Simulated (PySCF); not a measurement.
## Bonding in Mo(PH3)(CO)5

Mo(PH3)(CO)5, C₅H₃MoO₅P (singlet state).
Cartesian coordinates in Å at the PBE0-D3(BJ)/def2-SVP level; atoms count from 1:
```
atom  x, y, z in Å
Mo1    0.0034   -0.0014   -0.4601
P2    -0.0107   -0.0033    2.0344
H3     1.1467   -0.4086    2.7521
H4    -0.9460   -0.8156    2.7302
H5    -0.2528    1.2008    2.7489
C6     0.0100   -0.0091   -2.4638
O7     0.0135   -0.0146   -3.6103
C8     2.0467   -0.0076   -0.4543
O9     3.1909   -0.0128   -0.4554
C10   -2.0397    0.0013   -0.4626
O11   -3.1841    0.0013   -0.4713
C12    0.0071    2.0416   -0.4657
O13    0.0086    3.1859   -0.4697
C14   -0.0077   -2.0449   -0.4515
O15   -0.0187   -3.1892   -0.4569
```

Bond orders from the PBE0/pcSseg-1 (def2-TZVP on Mo) density (PySCF). Isolated species at its PBE0-D3(BJ)/def2-SVP geometry, gas phase. Atoms past krypton carry effective core potentials; spin–orbit coupling is left out.

(1) Set the Mayer orders of the bonds beside their lengths.

Results:

(1) 
```
   bond  length (Å)  Mayer order
 Mo1–P2       2.495        0.726
 Mo1–C6       2.004        1.022
 Mo1–C8       2.043        0.920
Mo1–C10       2.043        0.924
Mo1–C12       2.043        0.920
Mo1–C14       2.044        0.924
  P2–H3       1.421        0.929
  P2–H4       1.421        0.929
  P2–H5       1.421        0.929
  C6–O7       1.147        2.207
  C8–O9       1.144        2.232
C10–O11       1.144        2.230
C12–O13       1.144        2.233
C14–O15       1.144        2.229
```

Bonds between the same two heavy elements. C–Mo: lowest Mo1–C8 and Mo1–C12 (0.920, 2.043 Å), highest Mo1–C6 (1.022, 2.004 Å). C–O: lowest C6–O7 (2.207, 1.147 Å), highest C12–O13, C8–O9 and C10–O11 (2.233, 1.144 Å). Bonds named together lie within 0.004.

Question: Sum the orders of all bonds at each heavy atom with more than one neighbour.

Answer: Mo1 5.436, P2 3.513, C6 3.229, C8 3.152, C10 3.154, C12 3.153, C14 3.153. Orders between atoms that aren't bonded are not in these sums.

For a closed shell the Mayer order of atoms A and B is Σ (PS)μν (PS)νμ over the basis functions μ on A and ν on B, with P the density and S the overlap matrix.

The run behind these numbers computed NMR shieldings as well. The run took 3.1 min wall (grids of density and orbitals included) on one thread, AMD EPYC (x86_64), no GPU, shared host with 64 logical CPUs at a one-minute load of 61, and the process peaked at 1.5 GiB of memory.
